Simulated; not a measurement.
Gas-phase electronic energies from the program, PBE0-D4/def2-TZVP geometries. CCSD(T)/CBS adds triple-zeta CCSD(T) − MP2 to the extrapolated MP2 energy (def2 sets, frozen cores). This one scheme is used for every species. Functionals use def2-TZVPP. def2 core potentials past Kr. For Cd outer-core shells are correlated without core-valence functions, which leaves a few kJ/mol of doubt a bond. Each species was taken in one conformer, which may not be the lowest.

Reaction (ligand exchange at a Cd–F bond): `C[N](C)[Cd][F]` + HCl → `C[N](C)[Cd][Cl]` + H–F

`C[N](C)[Cd][F]`:

Cartesian coordinates in Å:
```
C -1.150 0.675 -0.159
N 0.230 0.291 0.015
C 0.632 -0.692 -0.962
Cd 0.930 0.110 1.878
F 1.709 0.084 3.650
H -1.867 -0.156 -0.055
H -1.291 1.091 -1.168
H -1.436 1.455 0.552
H 0.055 -1.632 -0.921
H 1.691 -0.944 -0.857
H 0.497 -0.281 -1.973
```

HCl:

Cartesian coordinates in Å:
```
Cl -0.073 -0.265 0.577
H 0.073 0.265 -0.577
```

`C[N](C)[Cd][Cl]`:

Cartesian coordinates in Å:
```
C -0.413 -1.295 0.006
N -0.264 0.128 -0.176
C -0.108 0.811 1.085
Cd 0.751 0.798 -1.770
Cl 1.709 1.628 -3.660
H 0.448 -1.778 0.499
H -0.578 -1.802 -0.948
H -1.292 -1.498 0.636
H 0.777 0.493 1.662
H -0.986 0.620 1.721
H -0.044 1.893 0.945
```

H–F:

Cartesian coordinates in Å:
```
F 0.205 -0.405 0.076
H -0.205 0.405 -0.076
```

```tsv
level	ΔE (kJ/mol)
BHLYP	-85.5
SCS-MP2/def2-TZVPP	-84.8
```

Task: What does CCSD(T)/CBS give? (Best estimate.)

Result: the program gave: -87.6 kJ/mol. The listed levels differ from it by 2.1, 2.8 kJ/mol.

Largest T1 diagnostic among the species: 0.016.

At CCSD(T), def2-SVP lies +7.7 kJ/mol from the extrapolated value and def2-TZVPP +2.8 kJ/mol. From BLYP to BHLYP (50 % exact exchange), in def2-TZVPP and without D4, ΔE moves by −22.5 kJ/mol. In def2-TZVPP, CCSD(T) changes the Hartree–Fock value by +11.1 kJ/mol (the triples alone add +1.0 kJ/mol) and MP2 changes it by +5.0 kJ/mol.

CCSD(T)/CBS has its own doubt, a few kJ/mol and more with outer-core shells, so smaller differences from it don't rank the levels.

Wall-clock times of runs on species here (2 to 11 atoms): PBE0-D4/def2-TZVPP single point (4 runs), 0.15 to 3.6 s each; CCSD(T)/def2-SVP single point (4 runs), 0.1 to 18 s each; PBE0-D4/def2-TZVP relaxation (4 runs), 0.65 to 22 s each; PBE0-D4/def2-TZVP vibrational analysis (4 runs), 1.2 s to 2.6 min each; CCSD(T)/def2-TZVPP single point (4 runs), 0.25 s to 8.8 min each. They ran on 2 to 4 threads of Arm Neoverse V2 or Intel Xeon Platinum 8488C (where recorded). Some hosts were shared, so the times are rough. The program was a development build.
